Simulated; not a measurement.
Re9+, configuration [Kr] 4d10 4f(5/2: 6, 7/2: 7) 5s2 5p(1/2: 2, 3/2: 3) (not the ground configuration).

Calculated with a radial shooting solver on a logarithmic mesh with Libxc functionals: Dirac Kohn-Sham, relativistic LDA (MacDonald-Vosko exchange, VWN5 correlation), spin-unpolarised, spherical densities, finite nucleus; Fermi nuclear charge, rms radius 5.3698 fm.

Energy parts (hartree):
| part | energy |
|---|---|
| total | -16650.2772 |
| kinetic | 18751.2023 |
| electron-nucleus | -41258.2266 |
| Hartree | 6141.4537 |
| exchange-correlation | -284.7066 |

Orbitals (lengths in bohr, moments of r in powers of bohr; <r^-3> diverges for s and p1/2):
orbital  occ.  eigenvalue (hartree)  <r^-3>  small-component weight
1s1/2       2             -2616.041       -                7.96e-02
2s1/2       2             -458.5306       -                1.81e-02
2p1/2       2             -439.4785       -                1.82e-02
2p3/2       4             -387.2573   16950                1.64e-02
3s1/2       2             -110.5302       -                5.98e-03
3p1/2       2             -101.9339       -                5.93e-03
3p3/2       4             -90.58026    3859                5.41e-03
3d3/2       4             -76.01131   670.9                5.30e-03
3d5/2       6             -73.53198   568.3                5.16e-03
4s1/2       2             -27.41388       -                2.00e-03
4p1/2       2             -23.80854       -                1.91e-03
4p3/2       4             -21.13099   911.1                1.71e-03
4d3/2       4             -15.16812   140.2                1.52e-03
4d5/2       6             -14.66728   116.3                1.47e-03
4f5/2       6              -7.09089   22.83                1.10e-03
4f7/2       7              -6.99262   21.81                1.08e-03
5s1/2       2              -8.17639       -                5.23e-04
5p1/2       2              -6.98393       -                4.62e-04
5p3/2       3              -6.47686   174.2                4.16e-04

The highest occupied level is 5p3/2 at -176.24 eV. The density falls to 0.001 e/bohr^3 at r = 2.35 bohr. The electron density at the nucleus is 1.524e+06 e/bohr^3.

Cost: the calculation behind this needed 0.11 s on one thread (processor not recorded).
